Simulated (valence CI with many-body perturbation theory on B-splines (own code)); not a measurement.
# Energy levels of Ts104+

Level of theory: configuration interaction combined with many-body perturbation theory (CI+MBPT): three valence electrons over a frozen Dirac-Fock core [Ne], radial functions for each j: 11 s, 11 p, 9 d, 7 f, 5 g, 2 h, 1 i, with the one-electron correlation potential Σ1 (screened to all orders), the two-electron term Σ2, the three-electron term Σ3, Breit, model QED; selected single and double excitations, second order for the rest (own B-spline code, finite nucleus).

The last digits are not significant, and no measured levels were compared; by estimate large intervals hold to a few tenths of a per cent, small ones and those within an open d or f shell to about a per cent. The start configuration was taken from a lighter ion of the sequence.

Levels 1 to 45 of 75, with energies above the lowest level, (3s^2 3p1/2) J=1/2. "Leading %" is the weight of the configuration and term that name the level; weights of strongly mixed levels are sums over their largest components and can fall short. In the jj column 3d3/2^4 stands for four electrons in 3d with j = 3/2. Lifetimes count E1, E2, E3, M1 and M2 decay at the calculated energies, and are blank where another channel may lead or the interval is too uncertain; long ones can be off by a factor of two.

```tsv
No.	Configuration	Term	J	E (Ry)	Leading %	Lifetime	Second component	g	Leading jj
1	3s²3p	²P°	1/2	0.00	100			0.605	3s^2 3p1/2 (100 %)
2	3s3p²	⁴P	1/2	24.01	46	11.4 ps	33 % 3s3p² ²S	1.964	3s 3p1/2^2 (100 %)
3	3s²3p	²P°	3/2	288.09	99	1.92 ps		1.295	3s^2 3p3/2 (99 %)
4	3s3p²	⁴P	3/2	307.46	85	285 fs	12 % 3s3p² ²D	1.564	3s 3p1/2 3p3/2 (99 %)
5	3s3p²	²D	5/2	309.92	66	10.9 ps	34 % 3s3p² ⁴P	1.290	3s 3p1/2 3p3/2 (100 %)
6	3s3p²	²D	3/2	312.19	40	13.2 fs	32 % 3s3p² ²P	0.972	3s 3p1/2 3p3/2 (76 %)
7	3s3p²	²P	1/2	313.93	67	2.91 fs	33 % 3s3p² ⁴P	1.300	3s 3p1/2 3p3/2 (100 %)
8	3s²3d	²D	3/2	319.58	75	2.13 fs	16 % 3s3p² ²D	0.810	3s^2 3d3/2 (75 %)
9	3s3p3d	⁴F°	3/2	334.60	59	240 fs	13 % 3s3p3d ²D°	0.653	3s 3p1/2 3d3/2 (85 %)
10	3p³	²P°	3/2	336.88	32	22.4 fs	18 % 3p³ ²D°	1.092	3p1/2^2 3p3/2 (64 %)
11	3s3p3d	²F°	5/2	337.53	39	6.11 ps	36 % 3s3p3d ⁴F°	0.972	3s 3p1/2 3d3/2 (100 %)
12	3s3p3d	⁴D°	1/2	341.82	51	3.66 fs	43 % 3s3p3d ²P°	0.413	3s 3p1/2 3d3/2 (100 %)
13	3s3p3d	²P°	3/2	343.51	25	2.09 fs	22 % 3s3p3d ⁴D°	1.217	3s 3p1/2 3d3/2 (80 %)
14	3p²3d	²D	3/2	364.03	44	1.54 ps	31 % 3p²3d ⁴F	0.759	3p1/2^2 3d3/2 (99 %)
15	3s²3d	²D	5/2	367.04	99	225 fs		1.165	3s^2 3d5/2 (99 %)
16	3s3p3d	⁴P°	5/2	386.82	38	229 fs	32 % 3s3p3d ⁴D°	1.331	3s 3p1/2 3d5/2 (100 %)
17	3s3p3d	²F°	7/2	388.97	43	252 fs	35 % 3s3p3d ⁴F°	1.198	3s 3p1/2 3d5/2 (100 %)
18	3s3p3d	²F°	5/2	390.49	49	224 fs	25 % 3s3p3d ²D°	1.008	3s 3p1/2 3d5/2 (100 %)
19	3s3p3d	²P°	3/2	390.78	40	127 fs	30 % 3s3p3d ²D°	1.112	3s 3p1/2 3d5/2 (99 %)
20	3p²3d	²D	5/2	415.65	38	226 fs	18 % 3p²3d ⁴D	1.166	3p1/2^2 3d5/2 (99 %)
21	3s3p²	⁴P	5/2	597.14	66	11.9 fs	34 % 3s3p² ²D	1.422	3s 3p3/2^2 (100 %)
22	3s3p²	²S	1/2	602.20	67	3.96 fs	21 % 3s3p² ⁴P	1.933	3s 3p3/2^2 (100 %)
23	3s3p²	²P	3/2	603.05	56	1.95 fs	33 % 3s3p² ²D	1.166	3s 3p3/2^2 (100 %)
24	3p³	²D°	5/2	622.26	59	7.28 fs	16 % 3s3p3d ⁴D°	1.173	3p1/2 3p3/2^2 (59 %)
25	3p³	⁴S°	3/2	623.35	47	2.92 fs	38 % 3p³ ²D°	1.417	3p1/2 3p3/2^2 (86 %)
26	3p³	²P°	1/2	625.57	64	3.46 fs	22 % 3s3p3d ⁴P°	1.053	3p1/2 3p3/2^2 (64 %)
27	3s3p3d	⁴D°	3/2	626.17	42	3.04 fs	27 % 3s3p3d ⁴P°	1.211	3s 3p3/2 3d3/2 (91 %)
28	3s3p3d	⁴P°	1/2	626.45	58	4.59 fs	21 % 3s3p3d ⁴D°	1.647	3s 3p3/2 3d3/2 (85 %)
29	3s3p3d	²F°	7/2	627.04	50	4.97 fs	42 % 3s3p3d ⁴F°	1.167	3s 3p3/2 3d3/2 (100 %)
30	3s3p3d	⁴F°	5/2	627.23	26	2.52 fs	25 % 3p³ ²D°	1.119	3s 3p3/2 3d3/2 (74 %)
31	3s3p3d	²D°	3/2	631.26	54	1.72 fs	15 % 3s3p3d ⁴P°	0.987	3s 3p3/2 3d3/2 (94 %)
32	3s3p3d	²F°	5/2	632.36	52	1.43 fs	15 % 3p³ ²D°	0.977	3s 3p3/2 3d3/2 (85 %)
33	3s3p3d	²P°	1/2	633.62	54	1.35 fs	20 % 3p³ ²P°	0.598	3s 3p3/2 3d3/2 (80 %)
34	3p²3d	²F	5/2	647.94	44	7.29 fs	35 % 3p²3d ⁴F	0.933	3p1/2 3p3/2 3d3/2 (90 %)
35	3p²3d	⁴F	3/2	649.11	41	4.56 fs	25 % 3p²3d ⁴D	0.848	3p1/2 3p3/2 3d3/2 (98 %)
36	3p²3d	⁴D	1/2	649.61	80	3.86 fs	16 % 3p²3d ²P	0.151	3p1/2 3p3/2 3d3/2 (100 %)
37	3p²3d	²G	7/2	650.12	58	4.16 fs	24 % 3p²3d ²F	0.973	3p1/2 3p3/2 3d3/2 (100 %)
38	3p²3d	²D	3/2	653.60	24	2.52 fs	22 % 3s3d² ⁴F	0.949	3p1/2 3p3/2 3d3/2 (66 %)
39	3p²3d	²D	5/2	653.68	28	2.86 fs	22 % 3p²3d ⁴F	1.079	3p1/2 3p3/2 3d3/2 (81 %)
40	3p²3d	²P	1/2	654.29	29	3.42 fs	27 % 3p²3d ⁴P	1.683	3p1/2 3p3/2 3d3/2 (80 %)
41	3s3d²	⁴F	3/2	657.09	47	1.76 fs	16 % 3p²3d ²D	0.711	3s 3d3/2^2 (64 %)
42	3s3d²	⁴F	5/2	659.22	26	1.47 fs	22 % 3s3d² ²F	1.026	3s 3d3/2^2 (71 %)
43	3s3d²	⁴P	1/2	661.77	37	1.55 fs	30 % 3s3d² ²S	1.955	3s 3d3/2^2 (80 %)
44	3s3p3d	⁴F°	9/2	672.42	100	3.42 ps		1.295	3s 3p3/2 3d5/2 (100 %)
45	3s3p3d	²D°	5/2	675.34	44	20.3 fs	39 % 3s3p3d ⁴P°	1.321	3s 3p3/2 3d5/2 (100 %)
```

The ionisation energy to 3s² ¹S0 of the next ion comes out as 22239 eV. All 75 levels together are meant to be complete up to 731.81 Ry.

The run behind this needed 1.8 min of wall time on one thread of Intel Xeon at 2.8 GHz (Skylake/Cascade Lake). The host was shared with other jobs, which can slow a run.
